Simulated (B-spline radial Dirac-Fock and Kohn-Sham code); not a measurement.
## Elastic and transport cross sections of fermium for positrons

Method: relativistic (Dirac) partial waves in the static field of the Dirac-Fock atom, without polarisation or absorption potentials. Computed with a B-spline atomic structure program. Below a few hundred eV the neglected polarisation potential matters, most of all at small angles. σ_tr1 and σ_tr2 weight the cross section with 1 − P₁ and 1 − P₂ of cos θ; "backward" is the share scattered beyond 90°.

| energy (eV) | σ (a₀²) | σ_tr1 (a₀²) | σ_tr2 (a₀²) | σ/σ_tr1 | backward (%) |
| --- | --- | --- | --- | --- | --- |
| 105 | 27.2 | 5.15 | 8.60 | 5.28 | 5.6 |
| 122 | 25.7 | 4.68 | 7.83 | 5.49 | 5.4 |
| 147 | 23.9 | 4.15 | 6.97 | 5.76 | 5.1 |
| 875 | 11.7 | 1.17 | 2.10 | 10.0 | 2.6 |
| 2220 | 7.78 | 0.515 | 0.991 | 15.1 | 1.5 |
| 4310 | 5.73 | 0.265 | 0.533 | 21.6 | 0.93 |
| 6520 | 4.69 | 0.171 | 0.350 | 27.5 | 0.69 |
| 7920 | 4.26 | 0.138 | 0.285 | 30.9 | 0.60 |
| 12600 | 3.34 | 0.0804 | 0.172 | 41.5 | 0.40 |
| 17200 | 2.82 | 0.0549 | 0.120 | 51.4 | 0.30 |
| 20900 | ? | ? | ? | ? | ? |
| 27100 | 2.19 | 0.0306 | 0.0690 | 71.4 | 0.19 |
| 27900 | 2.15 | 0.0295 | 0.0665 | 73.0 | 0.19 |
| 34000 | 1.92 | 0.0226 | 0.0517 | 85.0 | 0.15 |
| 52500 | 1.50 | 0.0124 | 0.0292 | 121 | 0.095 |
| 119000 | 0.946 | 0.00376 | 0.00936 | 251 | 0.034 |

Problem. Fill in the row for 20.9 keV.

Solution. σ = 2.53 a₀², σ_tr1 = 0.0429 a₀², σ_tr2 = 0.0950 a₀², σ/σ_tr1 = 59.0, backward 0.25 %. The ratio σ/σ_tr1 is roughly the number of elastic collisions that randomise the direction.
